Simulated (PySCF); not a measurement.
In(H)2(F)(HOMe) (CH6FInO), SMILES CO.[F][InH2] (of its parts, which are bonded in the computed structure), neutral, multiplicity 1. Atoms are numbered in the order given.

```xyz
10

In     0.6506    -0.0254     0.3650
H      0.3217    -1.5283     1.1238
H      1.9884     0.8429    -0.2486
F     -0.8715     1.2738     0.7922
C     -1.8609    -1.0486    -1.5835
O     -0.9438     0.0110    -1.3372
H     -2.1925    -1.5365    -0.6499
H     -1.3561    -1.7944    -2.2128
H     -2.7423    -0.6725    -2.1279
H     -1.3412     0.6726    -0.7033
```

Geometry: r2SCAN-D4/def2-SVP. The def2 effective core potentials stand for the cores of In; spin–orbit coupling is left out.

Method: TDDFT-PBE/def2-SVPD run with PySCF.

Vertical excitations. Gas-phase values at a fixed geometry.

```tsv
state	energy (eV)	λ (nm)	f	main pairs
S1	5.74	216	0.001	HOMO→LUMO 99 %
S2	5.93	209	0.006	HOMO−1→LUMO 98 %
S3	6.60	188	0.011	HOMO−1→LUMO+1 87 %
S4	6.63	187	0.012	HOMO→LUMO+2 61 %, HOMO→LUMO+1 36 %
S5	6.74	184	0.029	HOMO−2→LUMO 69 %, HOMO−3→LUMO 14 %, HOMO−4→LUMO 11 %
S6	6.82	182	0.034	HOMO−4→LUMO 34 %, HOMO−3→LUMO 31 %, HOMO−2→LUMO 17 %, HOMO−1→LUMO+2 13 %
S7	6.87	180	0.125	HOMO→LUMO+1 31 %, HOMO→LUMO+2 28 %, HOMO→LUMO+3 22 %, HOMO−4→LUMO+1 7 %
S8	6.91	179	0.013	HOMO−4→LUMO 43 %, HOMO−1→LUMO+2 31 %, HOMO−3→LUMO 19 %
S9	6.95	178	0.040	HOMO−1→LUMO+2 52 %, HOMO−3→LUMO 28 %
S10	7.13	174	0.002	HOMO→LUMO+3 71 %
T1	5.41	229	0	HOMO→LUMO 92 %
T2	5.64	220	0	HOMO→LUMO+1 84 %
T3	5.79	214	0	HOMO−1→LUMO 99 %
T4	6.35	195	0	HOMO−1→LUMO+1 95 %
```
Triplets are in the Tamm–Dancoff approximation, which puts them higher than full response would, so one can lie above its singlet here.
